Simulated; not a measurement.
Pu II, 93 electrons, occupied as [Rn] 5f6 6d1 (not the ground configuration).

Calculated with a radial shooting solver on a logarithmic mesh with Libxc functionals: scalar-relativistic Kohn-Sham, SCAN, spin-polarised, spherical densities, finite nucleus; open shells are filled with parallel spins first (spin-orbit coupling, left out, can overturn this in heavy ions); meta-GGA in the generalised Kohn-Sham scheme; Fermi nuclear charge, rms radius 5.8948 fm.

Energy parts (eV):
| part | energy |
|---|---|
| total | -804191.34 |
| kinetic | 953106.03 |
| electron-nucleus | -2042091.06 |
| Hartree | 298191.21 |
| exchange-correlation | -13397.52 |

Orbitals (lengths in bohr, moments of r in powers of bohr):
orbital  occ.  eigenvalue (eV)       <r^4>      <r>
1s up       1        -122309.6   1.748e-07  0.01322
1s down     1        -122309.6   1.748e-07  0.01322
2s up       1        -23099.10  0.00002365  0.05546
2s down     1        -23099.05  0.00002365  0.05546
2p up       3        -19052.92  0.00002200  0.05199
2p down     3        -19052.88  0.00002200  0.05199
3s up       1        -5891.721   0.0008316   0.1431
3s down     1        -5891.204   0.0008315   0.1431
3p up       3        -4769.830    0.001009   0.1478
3p down     3        -4769.242    0.001009   0.1478
3d up       5        -3822.951   0.0007838   0.1347
3d down     5        -3822.427   0.0007837   0.1347
4s up       1        -1530.912     0.01659   0.3092
4s down     1        -1530.471     0.01659   0.3092
4p up       3        -1163.371     0.02324   0.3337
4p down     3        -1162.963     0.02324   0.3337
4d up       5        -802.0244     0.02913   0.3461
4d down     5        -801.5278     0.02910   0.3460
4f up       7        -424.5431     0.03254   0.3406
4f down     7        -423.7670     0.03242   0.3405
5s up       1        -346.2859      0.2936   0.6408
5s down     1        -344.5533      0.2928   0.6400
5p up       3        -232.0303      0.4832   0.7210
5p down     3        -229.7337      0.4832   0.7200
5d up       5        -113.2733      0.9804   0.8427
5d down     5        -110.1804      0.9909   0.8421
5f up       6          -7.9546       16.25    1.407
6s up       1         -54.6438       7.472    1.424
6s down     1         -52.8320       7.851    1.440
6p up       3         -28.4209       19.68    1.787
6p down     3         -26.4239       19.79    1.790
6d up       1          -6.6465       210.4    3.026

The highest occupied level is 6d up at -6.646 eV. Spin moment in Bohr magnetons: 7. The density falls to 0.001 e/bohr^3 at r = 4.24 bohr. The spin density at the nucleus is -5.89 e/bohr^3 (1s 0.13, 2s -3.20, 3s -16.69, 4s 15.05, 5s -38.64, 6s 37.45). The electron density at the nucleus is 8.022e+06 e/bohr^3 (large components only). Summed over all electrons, <r^2> = 69.26 bohr^2, which gives a Langevin (diamagnetic) susceptibility term of -54.9 x 10^-6 cm^3/mol.

Empty levels of this run are not shown, since the potential may be unsettled where no density lies.

Cost: the calculation behind this took 0.59 s on one thread (processor not recorded).
